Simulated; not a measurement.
Species: Th I. Configuration: [Rn] 6d2 7s2.

Calculated with a radial shooting solver on a logarithmic mesh with Libxc functionals: Dirac Kohn-Sham, PBE, spin-unpolarised, spherical densities, point nucleus; open shells fill j = l - 1/2 first.

Energy parts (eV):
| part | energy |
|---|---|
| total | -722096.18 |
| kinetic | 875921.99 |
| electron-nucleus | -1855732.66 |
| Hartree | 270219.55 |
| exchange-correlation | -12505.07 |

Orbitals (lengths in bohr, moments of r in powers of bohr):
[
 {"orbital": "1s1/2", "occ.": "2", "eigenvalue (eV)": "-109816.6", "<1/r>": "118.3", "small-component weight": "1.21e-01"},
 {"orbital": "2s1/2", "occ.": "2", "eigenvalue (eV)": "-20340.05", "<1/r>": "29.75", "small-component weight": "2.84e-02"},
 {"orbital": "2p1/2", "occ.": "2", "eigenvalue (eV)": "-19594.26", "<1/r>": "29.64", "small-component weight": "2.85e-02"},
 {"orbital": "2p3/2", "occ.": "4", "eigenvalue (eV)": "-16159.37", "<1/r>": "22.21", "small-component weight": "2.43e-02"},
 {"orbital": "3s1/2", "occ.": "2", "eigenvalue (eV)": "-5096.215", "<1/r>": "10.84", "small-component weight": "9.73e-03"},
 {"orbital": "3p1/2", "occ.": "2", "eigenvalue (eV)": "-4758.604", "<1/r>": "10.74", "small-component weight": "9.67e-03"},
 {"orbital": "3p3/2", "occ.": "4", "eigenvalue (eV)": "-3971.837", "<1/r>": "8.775", "small-component weight": "8.44e-03"},
 {"orbital": "3d3/2", "occ.": "4", "eigenvalue (eV)": "-3434.974", "<1/r>": "8.678", "small-component weight": "8.33e-03"},
 {"orbital": "3d5/2", "occ.": "6", "eigenvalue (eV)": "-3273.636", "<1/r>": "8.274", "small-component weight": "8.02e-03"},
 {"orbital": "4s1/2", "occ.": "2", "eigenvalue (eV)": "-1280.774", "<1/r>": "4.639", "small-component weight": "3.49e-03"},
 {"orbital": "4p1/2", "occ.": "2", "eigenvalue (eV)": "-1129.933", "<1/r>": "4.525", "small-component weight": "3.39e-03"},
 {"orbital": "4p3/2", "occ.": "4", "eigenvalue (eV)": "-927.1714", "<1/r>": "3.850", "small-component weight": "2.92e-03"},
 {"orbital": "4d3/2", "occ.": "4", "eigenvalue (eV)": "-686.2592", "<1/r>": "3.667", "small-component weight": "2.71e-03"},
 {"orbital": "4d5/2", "occ.": "6", "eigenvalue (eV)": "-648.7814", "<1/r>": "3.526", "small-component weight": "2.59e-03"},
 {"orbital": "4f5/2", "occ.": "6", "eigenvalue (eV)": "-332.8299", "<1/r>": "3.248", "small-component weight": "2.25e-03"},
 {"orbital": "4f7/2", "occ.": "8", "eigenvalue (eV)": "-323.2761", "<1/r>": "3.195", "small-component weight": "2.20e-03"},
 {"orbital": "5s1/2", "occ.": "2", "eigenvalue (eV)": "-281.6184", "<1/r>": "2.037", "small-component weight": "1.09e-03"},
 {"orbital": "5p1/2", "occ.": "2", "eigenvalue (eV)": "-224.2867", "<1/r>": "1.924", "small-component weight": "9.98e-04"},
 {"orbital": "5p3/2", "occ.": "4", "eigenvalue (eV)": "-177.8546", "<1/r>": "1.677", "small-component weight": "8.41e-04"},
 {"orbital": "5d3/2", "occ.": "4", "eigenvalue (eV)": "-94.1752", "<1/r>": "1.452", "small-component weight": "6.56e-04"},
 {"orbital": "5d5/2", "occ.": "6", "eigenvalue (eV)": "-87.3443", "<1/r>": "1.401", "small-component weight": "6.21e-04"},
 {"orbital": "6s1/2", "occ.": "2", "eigenvalue (eV)": "-45.3669", "<1/r>": "0.8637", "small-component weight": "2.67e-04"},
 {"orbital": "6p1/2", "occ.": "2", "eigenvalue (eV)": "-28.8912", "<1/r>": "0.7637", "small-component weight": "2.13e-04"},
 {"orbital": "6p3/2", "occ.": "4", "eigenvalue (eV)": "-21.0863", "<1/r>": "0.6625", "small-component weight": "1.67e-04"},
 {"orbital": "7s1/2", "occ.": "2", "eigenvalue (eV)": "-4.3322", "<1/r>": "0.3079", "small-component weight": "3.70e-05"},
 {"orbital": "6d3/2", "occ.": "2", "eigenvalue (eV)": "-3.2569", "<1/r>": "0.4206", "small-component weight": "6.74e-05"},
 {"orbital": "6d5/2", "occ.": "0", "eigenvalue (eV)": "-2.7472", "<1/r>": "0.3972", "small-component weight": "6.01e-05"}
]

The highest occupied level is 6d3/2 at -3.257 eV. The density falls to 0.001 e/bohr^3 at r = 5.45 bohr. Summed over all electrons, <r^2> = 109.7 bohr^2, which gives a Langevin (diamagnetic) susceptibility term of -86.9 x 10^-6 cm^3/mol.

The calculation behind this took 0.28 s on one thread (processor not recorded).
